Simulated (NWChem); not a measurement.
```tsv
	SMILES	formula	geometry optimised at
A	[F][K]	KF	PBE0/def2-SVP
B	[BH]	BH, singlet	PBE0/def2-SVP
C	[CuH]	CuH	PBE0/def2-SVP
D	[AlH]	AlH, singlet	PBE0/def2-SVP
```

Question: Rank by static isotropic polarisability, lowest first, as NWChem gives it at B3LYP/def2-SVPD.

Answer: A (16.8 bohr³), B (22.3 bohr³), C (33.0 bohr³), D (45.4 bohr³)
